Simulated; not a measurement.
Species: Pr4+. Configuration: [Kr] 4d10 4f1 5s2 5p5 5d1 (not the ground configuration).

All-electron calculation, scalar-relativistic Kohn-Sham, XLYP, spin-unpolarised, spherical densities, finite nucleus; Fermi nuclear charge, rms radius 4.8919 fm. Program: a radial shooting solver on a logarithmic mesh with Libxc functionals.

Energy parts (Ry):
| part | energy |
|---|---|
| total | -18469.0882 |
| kinetic | 19615.5565 |
| electron-nucleus | -44592.0777 |
| Hartree | 6938.0208 |
| exchange-correlation | -430.5877 |

Orbitals (lengths in bohr, moments of r in powers of bohr; r(max) is where P^2 peaks):
orbital	occ.	eigenvalue (Ry)	r(max)
1s	2	-3077.685	0.01541
2s	2	-498.4798	0.08725
2p	6	-446.4751	0.07027
3s	2	-110.7802	0.2491
3p	6	-94.30885	0.2439
3d	10	-71.16256	0.2006
4s	2	-25.17326	0.5777
4p	6	-19.75955	0.6025
4d	10	-12.00363	0.6315
4f	1	-3.72653	0.6582
5s	2	-6.06701	1.307
5p	5	-4.60657	1.450
5d	1	-2.71056	1.816
5f	0	-1.29268	3.226
6s	0	-2.27826	2.899
6p	0	-1.86183	3.313

The highest occupied level is 5d at -36.879 eV. The electron density at the nucleus is 4.339e+05 e/bohr^3 (large components only).

Timing: the run behind this took 0.2 s of wall time on one thread (processor not recorded).
